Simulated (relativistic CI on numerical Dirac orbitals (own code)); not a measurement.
**Db XCVIII: sensitivity of the levels to the model**

Base calculation: Dirac-Coulomb-Breit CI, separate exchange-only KLI orbitals for each configuration, model QED, unscaled Slater integrals.

Configurations in the expansion (outside the closed core 1s2): 2s²2p⁴, 2s2p⁵, 2p⁶, 2s²2p³3s, 2s²2p³3p, 2s²2p³3d, 2p⁵3s, 2p⁵3p, 2s2p⁴3s, 2p⁵3d, 2s2p⁴3p, 2s²2p³4s, 2s2p⁴3d, 2s²2p³4p, 2s²2p³4d, 2s²2p³4f, 2s²2p²3s², 2s²2p²3s3p, 2s²2p³5s, 2s²2p²3s3d, 2s²2p³5p, 2s²2p²3p², 2s²2p³5d, 2s²2p³5f, 2s²2p³5g, 2s²2p²3p3d, 2s2p³3s², 2s²2p²3d², 2s2p⁴4s, 2s2p⁴4p, 2s2p⁴4d, 2s2p³3s3p, 2s2p⁴4f, 2s2p³3s3d, 2s2p³3p², 2s2p³3p3d. Levels of other configurations are missing.

Variants: (1) Breit term removed; (2) non-relativistic limit. Shifts of the energy above 2s²2p⁴ ³P2, in eV, for the lowest level and the first level of each name with at least 55 % of one term (blank where a level changes its place among those of its configuration and J or its character, or is not in the variant):

```
        Level     Base    Δ(1)      Δ(2)
   2s²2p⁴ ³P2      0.0     0.0       0.0
   2s²2p⁴ ¹S0    106.5   -27.0          
   2s²2p⁴ ³P1   7780.9   +71.4   -7780.9
   2s²2p⁴ ¹D2   7793.7   +95.4   -7735.6
   2s2p⁵ ³P°2   8500.5   +19.5   -8030.9
   2s2p⁵ ¹P°1   8647.4    +6.5          
   2s²2p⁴ ³P0  15668.9  +139.9          
   2s2p⁵ ³P°0  16321.9   +82.1  -15852.4
   2s2p⁵ ³P°1  16365.2  +103.0          
      2p⁶ ¹S0  17214.2   +17.6  -16118.8
 2s²2p³3p ³P0  19438.6   +24.8    -408.7
2s²2p³3d ³P°0  19557.7   +23.5          
2s²2p³3s ³D°3  24664.4  +151.3   -5710.4
2s²2p³3s ³S°1  24667.8  +119.3          
2s²2p³3s ¹D°2  24682.2  +146.3   -5711.0
2s²2p³3s ³P°0  24771.1  +105.1   -5773.4
2s²2p³3s ³P°1  24773.2  +111.0   -5775.5
 2s²2p³3p ³D1  24969.8   +96.0   -5885.5
  2s2p⁴3s ⁵P3  25272.0   +71.9   -6013.1
  2s2p⁴3s ³P2  25329.1   +66.7          
  2s2p⁴3s ³S1  25462.1   +37.0          
  2s2p⁴3s ¹S0  25536.3   +30.4
```

At this charge energies of transitions that change n are usually good to better than 1 %, and those within a shell (Δn = 0) to a few per cent.

Ionisation energy from the two ground configurations alone: base 34814.4 eV; Breit term removed 34868 eV. The NIST ASD value (theoretical) is 34800 eV.

LS names give the leading component of a level, which can be under half, so a name can repeat, a term be missing and a line seem to break the LS rules.

Cost: 3 timed runs behind this took 1.2 to 4.9 s of wall time each, on one thread (processor not recorded).
